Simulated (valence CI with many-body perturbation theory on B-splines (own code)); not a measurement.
**Ts LXIX: magnetic and hyperfine properties of the levels**

Computed by relativistic CI+MBPT: three valence electrons over a frozen Dirac-Fock core [Kr] 4d10, radial functions for each j: 8 s, 8 p, 9 d, 9 f, 6 g, 3 h, 2 i, with the one-electron correlation potential Σ1, the two-electron term Σ2, the three-electron term Σ3, Breit, model QED; selected CI, second order for the rest, scaled by the run's own slope (own B-spline code, finite nucleus).

The last digits are not significant, and no measured levels were compared; by estimate large intervals hold to a few tenths of a per cent, small ones and those within an open d or f shell to about a per cent. Core correlation moves these levels by up to 14000 cm⁻¹, and in measured spectra 5 to 20 % of such shifts remained as error; rates that hang on mixing are uncertain with them. Only levels of the ground parity were solved; by the run's estimate the other parity begins above the list, which can be wrong where configurations are misplaced. The start configuration was taken from a lighter ion of the sequence.

A/g_I is the dipole constant over the nuclear g factor μ/I (μ in nuclear magnetons, uniformly magnetised nucleus), B/Q the quadrupole constant per barn. Both hold the static response of the core; the bare values leave it out. Large factors of s and p1/2 electrons are usually good to 5 to 10 %; those of open d and f shells near neutrality can be off by tens of per cent, and small factors of p3/2, d and f electrons come from cancelling terms and can be off by a factor of two or in sign, in half-filled shells by more. B is blank for J = 1/2, where it vanishes, and for nearly pure S terms. Energies count from the lowest level.

Levels are named by their leading jj configuration (3d3/2^4 stands for four electrons in 3d with j = 3/2), which in mixed levels can hold well under half, so a name can repeat and another be missing. Letters in brackets count levels of one name in rising energy.

```
                     Level  E (eV)      g  A/g_I (MHz)  A/g_I bare  B/Q (MHz/b)  B/Q bare
           (4f5/2^3) J=9/2    0.00  0.823        35400       35300         2290      2050
           (4f5/2^3) J=3/2   11.04  0.819        35500       35400        -1210     -1080
           (4f5/2^3) J=5/2   18.37  0.820        35500       35400         1370      1240
(4f5/2^2 4f7/2) J=11/2 [a]   54.19  0.975        26300       27200        11900     10100
 (4f5/2^2 4f7/2) J=9/2 [a]   59.52  0.980        26400       27500       -11100     -9870
    (4f5/2^2 4f7/2) J=13/2   63.80  0.982        26200       27300        45100     39400
 (4f5/2^2 4f7/2) J=5/2 [a]   64.10  1.001        24400       25400       -24500    -21700
 (4f5/2^2 4f7/2) J=7/2 [a]   64.49  0.974        26700       27700       -28100    -24800
 (4f5/2^2 4f7/2) J=3/2 [a]   64.56  1.217        12300       14900       -15300    -13800
    (4f5/2^2 4f7/2) J=15/2   68.55  0.994        25800       27000        76300     66600
 (4f5/2^2 4f7/2) J=7/2 [b]   70.00  1.063        20600       22000        11200      9330
 (4f5/2^2 4f7/2) J=5/2 [b]   72.59  1.063        21300       22900        29100     25900
     (4f5/2^2 4f7/2) J=1/2   72.67  0.201        76900       74000                       
 (4f5/2^2 4f7/2) J=3/2 [b]   72.75  1.023        24200       25600         9240      8400
(4f5/2^2 4f7/2) J=11/2 [b]   72.94  1.021        23700       24900        29400     25000
 (4f5/2^2 4f7/2) J=9/2 [b]   77.92  1.039        22500       23800        34800     30200
 (4f5/2^2 4f7/2) J=7/2 [c]   95.48  1.154        16100       18400        73900     64600
(4f5/2 4f7/2^2) J=13/2 [a]  112.25  1.058        20800       22100        24600     21200
 (4f5/2 4f7/2^2) J=9/2 [a]  118.28  1.061        21400       23000       -17800    -15400
    (4f5/2 4f7/2^2) J=15/2  119.69  1.067        20800       22300        51200     44300
(4f5/2 4f7/2^2) J=11/2 [a]  119.83  1.097        18400       20000         3360      2240
 (4f5/2 4f7/2^2) J=7/2 [a]  120.36  1.073        19900       21300       -27500    -24100
 (4f5/2 4f7/2^2) J=3/2 [a]  121.98  1.297         5580        8150        -4990     -4100
 (4f5/2 4f7/2^2) J=9/2 [b]  125.23  1.116        17000       18500        16600     14200
 (4f5/2 4f7/2^2) J=5/2 [a]  125.32  1.159        15000       17100       -30400    -26800
     (4f5/2 4f7/2^2) J=1/2  128.07  0.435        60200       58000                       
(4f5/2 4f7/2^2) J=11/2 [b]  128.22  1.064        21300       22900         9850      8540
(4f5/2 4f7/2^2) J=13/2 [b]  128.51  1.040        22500       23900        36600     32400
    (4f5/2 4f7/2^2) J=17/2  129.63  1.046        21900       23300        96000     84000
 (4f5/2 4f7/2^2) J=3/2 [b]  131.29  0.992        25500       26500        24200     20800
 (4f5/2 4f7/2^2) J=5/2 [b]  133.05  0.955        28500       29600        -2290     -1600
 (4f5/2 4f7/2^2) J=7/2 [b]  134.76  1.230         8810       10700        60600     52800
 (4f5/2 4f7/2^2) J=9/2 [c]  139.37  1.043        22800       24400        17000     15200
 (4f5/2 4f7/2^2) J=7/2 [c]  143.81  1.019        24800       26400        19600     17200
 (4f5/2 4f7/2^2) J=5/2 [c]  157.42  0.921        31300       32400        64100     56100
          (4f7/2^3) J=15/2  173.17  1.110        17200       18700        38600     33400
           (4f7/2^3) J=9/2  178.66  1.122        16800       18500       -20500    -17700
          (4f7/2^3) J=11/2  182.33  1.123        16800       18500         6500      5680
           (4f7/2^3) J=3/2  183.37  1.112        17100       18600       -28900    -25000
           (4f7/2^3) J=5/2  194.35  1.080        18400       19500        47700     41200
```

The run behind this needed 1.8 min (wall time) on one thread of Intel Xeon at 2.3 GHz. The host was shared with other jobs, which can slow a run.
